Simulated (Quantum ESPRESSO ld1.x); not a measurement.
The numbers below are computed, except where a source is named.
Question: The aim is neutral nobelium in [Rn] 5f14 7s2. This ld1.x (Quantum ESPRESSO 7.5) run was made with `OMP_NUM_THREADS=1 ld1.x < ld1.in > ld1.out`. Can the result be used? Name any fault.

```
 &input
    zed=102.0,
    iswitch=1,
    rel=1,
    dft='PBE',
    config='[Rn] 5f14 7s',
    prefix='ld1',
    max_out_wfc=37,
    file_charge='ld1.rho',
 /
```

Output (excerpt):

```
     Program LD1 v.7.5 starts

 %%%%%%%%%%%%%%%%%%%%%%%%%%%%%%%%%%%%%%%%%%%%%%%%%%%%%%%%%%%%%%%%%%%%%%%%%%%%%%
     Error in routine el_config (17):
     no occupancy field?
 %%%%%%%%%%%%%%%%%%%%%%%%%%%%%%%%%%%%%%%%%%%%%%%%%%%%%%%%%%%%%%%%%%%%%%%%%%%%%%

     stopping ...
```

Answer: No (refused). The line at issue: config='[Rn] 5f14 7s'. The program stops in el_config with "no occupancy field?": each term needs its occupation. The sound input gives -36592.496 hartree.
